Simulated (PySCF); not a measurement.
Job file and geometry (Å, from PBE0-D3(BJ)/def2-SVP) of an NMR shielding run on SMILES C[NH](C)->[In]([CH3])([CH3])[CH3], C5H16InN, GIAO PBE0/pcSseg-1 In:def2-TZVP NMR shielding, core potentials past Kr, else non-relativistic, gas phase in PySCF 2.14.0, density-fitted response routines; density fitting, a coarse starting grid and PySCF grid level 2 are the driver's defaults:

```
$ OMP_NUM_THREADS=1 python probes_run.py task.json out

{"job": {"kind": "nmr", "xc": "PBE0", "basis": {"default": "pcSseg-1", "In": "def2-TZVP"}}, "charge": 0, "multiplicity": 1}
In    -0.221435    -0.020802    -1.133720
N     -0.187240    -0.007571     1.289912
C      0.326177     1.252047     1.807863
C      0.513031    -1.174267     1.807413
H     -1.178307    -0.085352     1.516710
H     -0.270759     2.085737     1.413594
H      1.363203     1.388466     1.466957
H      0.317158     1.291864     2.912959
H      0.503304    -1.219098     2.912378
H      0.052843    -2.088856     1.408457
H      1.560171    -1.148201     1.471716
C      1.946940    -0.033366    -1.415848
H      2.193415     0.054009    -2.485881
H      2.400201    -0.967779    -1.049166
H      2.427612     0.813589    -0.900333
C     -1.320480     1.856388    -1.374155
H     -2.193924     1.900115    -0.703146
H     -1.699283     1.945915    -2.404558
H     -0.686070     2.734562    -1.176423
C     -1.339474    -1.893987    -1.315842
H     -2.197134    -1.916335    -0.623362
H     -0.708518    -2.773447    -1.112912
H     -1.744170    -2.004001    -2.334355
```

Question: What does the program print?

Answer: 
```
coarse grid: 78664 points
cycle   1  E = -443.4098657686  dE = -3.154e+01  |g| = 2.355e+00  |ddm| = 4.572e+01
cycle   2  E = -407.4309914831  dE =  3.598e+01  |g| = 9.661e+00  |ddm| = 2.978e+01
cycle   3  E = -444.6423298811  dE = -3.721e+01  |g| = 4.243e-01  |ddm| = 2.885e+01
cycle   4  E = -444.6502102532  dE = -7.880e-03  |g| = 4.217e-01  |ddm| = 9.759e-01
cycle   5  E = -444.6910908796  dE = -4.088e-02  |g| = 4.364e-02  |ddm| = 3.627e-01
cycle   6  E = -444.6914583022  dE = -3.674e-04  |g| = 2.269e-02  |ddm| = 6.257e-02
cycle   7  E = -444.6915650337  dE = -1.067e-04  |g| = 4.947e-03  |ddm| = 2.328e-02
cycle   8  E = -444.6915696931  dE = -4.659e-06  |g| = 2.018e-03  |ddm| = 4.612e-03
final grid: 167032 points
cycle   9  E = -444.6916537656  dE =  2.591e-07  |g| = 2.519e-03  |ddm| = 5.577e-03
cycle  10  E = -444.6916527400  dE =  1.026e-06  |g| = 3.379e-03  |ddm| = 4.630e-03
cycle  11  E = -444.6916550148  dE = -2.275e-06  |g| = 2.703e-04  |ddm| = 2.560e-03
cycle  12  E = -444.6916550293  dE = -1.453e-08  |g| = 2.431e-05  |ddm| = 2.840e-04
cycle  13  E = -444.6916550294  dE = -1.285e-10  |g| = 7.614e-06  |ddm| = 3.163e-05
converged SCF energy = -444.6916550294

GIAO shielding tensors (ppm)
atom      isotropic    diamagn.    paramagn.     s11        s22        s33       span
  0 In         nan         nan         nan        nan        nan        nan        nan
  1 N      222.672     324.767    -102.095    205.566    208.292    254.158     48.592
  2 C      146.445     248.218    -101.773    121.365    134.404    183.566     62.200
  3 C      146.384     248.293    -101.908    121.342    134.274    183.538     62.196
  4 H       30.848      36.694      -5.846     26.318     27.234     38.992     12.674
  5 H       28.573      32.151      -3.578     22.368     29.141     34.211     11.843
  6 H       29.053      32.334      -3.281     24.005     28.963     34.191     10.186
  7 H       29.182      29.262      -0.080     24.421     26.071     37.055     12.634
  8 H       29.177      29.302      -0.125     24.401     26.068     37.061     12.660
  9 H       28.575      32.212      -3.637     22.555     28.883     34.288     11.733
 10 H       29.054      32.400      -3.346     23.784     29.367     34.012     10.228
 11 C      199.163     252.786     -53.623    193.847    198.150    205.494     11.647
 12 H       31.729      29.500       2.229     26.086     28.146     40.956     14.870
 13 H       31.700      32.113      -0.412     26.082     29.335     39.683     13.601
 14 H       31.749      32.461      -0.711     26.061     29.644     39.543     13.482
 15 C      196.399     252.164     -55.764    191.959    194.656    202.582     10.623
 16 H       31.917      32.295      -0.379     26.694     29.316     39.740     13.047
 17 H       31.712      29.492       2.220     25.950     28.172     41.013     15.063
 18 H       31.567      31.777      -0.210     26.076     29.204     39.421     13.345
 19 C      196.301     252.199     -55.898    191.517    195.115    202.271     10.754
 20 H       31.966      32.375      -0.409     26.696     29.415     39.786     13.090
 21 H       31.558      31.723      -0.165     25.995     29.200     39.480     13.485
 22 H       31.679      29.461       2.218     25.924     28.171     40.943     15.019
```

Question: Turn these shieldings into chemical shifts. Chemical shifts δ = σref − σ; ¹⁵N (σref 265.67) vs NH3; TMS for ¹³C (σref 184.41), ¹H (σref 31.27), all at this level.

Answer: Averaging equivalent atoms: N 1: 43.0; C 2/3: 38.0; C 11/15/19: -12.9; H 5/6/7/8/9/10: 2.33; H 4: 0.42; H 12/13/14/16/17/18/20/21/22: -0.46 ppm. No reference was computed at this level for In. Experimental scales use liquid or dissolved standards, which lie at an offset from isolated NH3 (liquid NH3: subtract about 20 ppm).

In is described by an effective core potential, so it has no shielding of its own here; spin–orbit effects on the atoms bonded to it, which can be large, are absent, and the values of these neighbours are rough.

Size and cost of the density-fitted run: 232 basis functions, 3.5 min wall time (2.6 min CPU) on 1 thread of an Intel Xeon, shared host; peak memory 1.3 GiB.
